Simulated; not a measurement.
Values are calculated unless marked as measured or tabulated.
Q: These are the eigenvalues of the occupied orbitals of an atom or ion with whole-number occupations (eV). Level of theory: scalar-relativistic Kohn-Sham, PBE, spin-polarised, spherical densities, point nucleus (a radial shooting solver on a logarithmic mesh with Libxc functionals).

| orbital | eigenvalue |
|---|---|
| 1s down | -132397.6 |
| 1s up | -132397.6 |
| 2s up | -25288.95 |
| 2s down | -25288.93 |
| 2p up | -20564.54 |
| 2p down | -20564.51 |
| 3s up | -6511.062 |
| 3s down | -6510.300 |
| 3p up | -5217.354 |
| 3p down | -5216.547 |
| 3d up | -4193.657 |
| 3d down | -4193.023 |
| 4s up | -1728.131 |
| 4s down | -1727.645 |
| 4p up | -1306.909 |
| 4p down | -1306.512 |
| 4d up | -917.3846 |
| 4d down | -916.9401 |
| 4f up | -516.1400 |
| 4f down | -515.4169 |
| 5s up | -412.5835 |
| 5s down | -410.2233 |
| 5p up | -279.4853 |
| 5p down | -276.4167 |
| 5d up | -148.6296 |
| 5d down | -144.9803 |
| 6s up | -80.3477 |
| 6s down | -77.0095 |
| 6p up | -48.1222 |
| 6p down | -45.6886 |
| 5f up | -29.7990 |
| 5f down | -26.2047 |
| 7f up | -4.4715 |

Which element is it, and in what charge state? The configuration may be excited. Open shells, if any, are filled with parallel spins first.

A: Z = 97, berkelium, charge +2: Bk2+ in [Rn] 5f8 7f1. The list shows which subshells hold electrons but not how many an open one holds; the 1s level, -4865.5 hartree, gives Z - s = 98.6 by -(Z - s)^2/2, which with screening and relativity narrows Z to a few neighbours, and the depths of the outer levels then fix element, charge and occupations together.

Cost: the calculation behind this took 0.46 s of wall time on one thread (processor not recorded).
